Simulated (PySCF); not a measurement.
**Static response to an electric field**

Species: C₄H₁₁PSSi.
Atom-mapped SMILES: `[SiH3:1][P:2]1[CH2:3][CH2:4][S:5][CH2:6][CH2:7]1` (hydrogens: H8, H9, H10 on Si1; H11, H12 on C3; H13, H14 on C4; H15, H16 on C6; H17, H18 on C7)

Cartesian coordinates in Å at the GFN2-xTB level; atoms count from 1:
```
atom  x, y, z in Å
Si1    2.5102   -1.0095   -0.0831
P2     0.6415   -0.1299   -0.9460
C3    -0.6175   -1.2490   -0.1409
C4    -2.0125   -0.6539   -0.2401
S5    -2.2180    0.7833    0.8581
C6    -0.9783    1.8883    0.1124
C7     0.4263    1.3166    0.2145
H8     2.7005   -2.3119   -0.7178
H9     3.6020   -0.0958   -0.4120
H10    2.4444   -1.1839    1.3719
H11   -0.5901   -2.2057   -0.6716
H12   -0.3662   -1.4263    0.9090
H13   -2.2359   -0.3305   -1.2590
H14   -2.7697   -1.3680    0.0850
H15   -1.2645    2.0579   -0.9279
H16   -1.0641    2.8236    0.6663
H17    1.1535    2.0803   -0.0782
H18    0.6297    1.0206    1.2479
```

Level: B3LYP/def2-SVPD (PySCF), static field, nuclei fixed, core orbitals frozen in the response. The polarisability tensor in these axes (au):

```
x   142.07 -10.06  -3.79
y   -10.06 119.67   3.43
z    -3.79   3.43 102.42
```

Give the principal values, the mean and the anisotropy Δα = √{½[(α1 − α2)² + (α2 − α3)² + (α1 − α3)²]}.

Principal values 101.67, 116.05 and 146.44 au; mean 121.39 au = 17.99 Å³ = 20.01 × 10⁻⁴⁰ C²·m²/J; Δα = 39.60 au (33 % of the mean).

What is the dipole moment, and where does it point?

(0.64, -0.24, -0.16) D, 0.70 D in size, pointing from the negative to the positive side. Measured along this direction, the outermost atoms are S5 at the negative end and H9 and H8 at the positive end.

Rayleigh depolarisation ratio (linearly polarised light, static tensor)?

ρ = 3Δα²/(45ᾱ² + 4Δα²) = 4703.9/(663079 + 6271.8) = 0.00703.

What would n − 1 = 2πNα be for an ideal gas of these molecules at 350 K and 1 atm, electronic part alone?

N = p/kT = 2.0968 × 10¹⁹ cm⁻³, so n − 1 = 2π × N × 17.99 × 10⁻²⁴ cm³ = 2370 × 10⁻⁶ at long wavelengths.

Molar refractivity from α?

Lorentz–Lorenz: R = (4π/3)N_A α = 2.5225 cm³/(mol·Å³) × 17.99 Å³ = 45.4 cm³/mol, in the limit of long wavelengths.

Sum over states: ᾱ = Σ f/ω², ω in Eh. What share falls to these 8 lowest TDDFT singlets (eV, f)? 5.30, 0.0008; 5.47, 0.0150; 5.67, 0.0000; 5.80, 0.0168; 5.85, 0.0890; 5.90, 0.0075; 6.11, 0.0311; 6.13, 0.0125.

They add up to 3.71 au, 3.1 % of the 121.39 au; the largest single term is 1.93 au, from the state at 5.85 eV. Terms in order: 0.02, 0.37, 0.00, 0.37, 1.93, 0.16, 0.62, 0.25 au. Higher excitations give the rest. The strengths listed sum to 0.173.

Find the Langevin capture rate constant for H3+ (3.023 u) meeting this molecule (150.009 u), k = 2.342 × 10⁻⁹ cm³/s × √(α in Å³ / reduced mass in u).

The reduced mass is 2.96 u, so k = 5.77 × 10⁻⁹ cm³/s. The formula leaves out the permanent dipole, which adds to the capture rate.

One conformer (not necessarily the lowest) at the GFN2-xTB geometry, without solvent, vibrations or thermal averaging.

Run time: the TDDFT B3LYP/def2-SVPD run behind this (18 atoms in its input) took 1.9 min (wall time) on one thread (processor not recorded).
